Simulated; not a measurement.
Input (CCSD(T)/def2-SVP):

Input:
```yaml
crystal:
  periodic: [false, false, false]
  atoms:
    - {symbol: Lu, position_ang: [0.17028103, 0.10602026, 0.04028138]}
    - {symbol: F, position_ang: [-1.09949355, 0.70588955, -1.30889941]}
    - {symbol: F, position_ang: [-0.24383454, -1.54227158, 0.99112404]}
basis:
  gaussian:
    orbitals: def2-SVP
magnetization: {spin_polarized: true, initial_magnetization: 1}
correlation: {method: ccsd_t, electrons: outside_noble_gas}
```

Output:

```
Functional definition: HF
integrals: 0.22 GiB planned
833 factors; integrals over basis functions are off by at most 7.8e-4 eV
mean field: 0.60 GiB planned
mean field evaluation 1: about -38943.1086 eV, gradient 3.3e1 eV
mean field evaluation 2: about -38943.1365 eV, gradient 3.3e1 eV
mean field evaluation 4: about -38947.5339 eV, gradient 5.7e0 eV
mean field evaluation 8: about -38947.6300 eV, gradient 6.1e-1 eV
mean field evaluation 16: about -38947.6393 eV, gradient 5.3e-6 eV
mean field evaluation 32: about -38945.3527 eV, gradient 1.5e0 eV
mean field evaluation 64: about -38945.4276 eV, gradient 4.4e-4 eV
mean field evaluation 96: about -38945.5550 eV, gradient 8.5e-4 eV
mean field -38947.63929897 eV, -1431.2993445789 hartree, gradient 5.3e-6 eV, S^2 0.750784; 2 other end points of the search recorded, 0 dependent functions left out
determinant -38947.63929897 eV, -1431.2993445789 hartree, with singles and doubles -38959.15010036 eV, -1431.7223587279 hartree
determinant -38945.55503050 eV, -1431.2227491256 hartree, with singles and doubles -38957.04365707 eV, -1431.6449483648 hartree
determinant -38945.42757727 eV, -1431.2180653058 hartree, with singles and doubles -38956.92723001 eV, -1431.6406697493 hartree
22 core orbitals not correlated, not the lowest: weight in the atoms' cores, before any rotation towards them, 0.584 or more for the frozen orbitals, at most 0.416 for the correlated occupied ones
reference -38947.63929897 eV, -1431.2993445789 hartree; 9, 8 occupied and 78, 79 virtual orbitals, 833 factors
second order -11.55275987 eV of doubles, -0.00000000 eV of singles
coupled cluster: 0.48 GiB planned
cycle   1  -11.50789558 eV  change   -2.0e-1 eV  update   3.0e-2
cycle   2  -11.54792111 eV  change   -4.0e-2 eV  update   9.5e-3
cycle   3  -11.54835787 eV  change   -4.4e-4 eV  update   6.3e-3
cycle   4  -11.55233830 eV  change   -4.0e-3 eV  update   2.0e-3
cycle   5  -11.55231221 eV  change    2.6e-5 eV  update   1.0e-3
cycle   6  -11.55235605 eV  change   -4.4e-5 eV  update   5.2e-4
cycle   7  -11.55229993 eV  change    5.6e-5 eV  update   2.5e-4
cycle   8  -11.55229337 eV  change    6.6e-6 eV  update   9.2e-5
cycle   9  -11.55229813 eV  change   -4.8e-6 eV  update   3.2e-5
cycle  10  -11.55229748 eV  change    6.5e-7 eV  update   1.0e-5
perturbative correction -0.19867098 eV, -0.0073010239 hartree
Total energy: -38959.39026742 eV, -1431.7311847046 hartree
```

The spin state was set by rule; other spins were not relaxed.
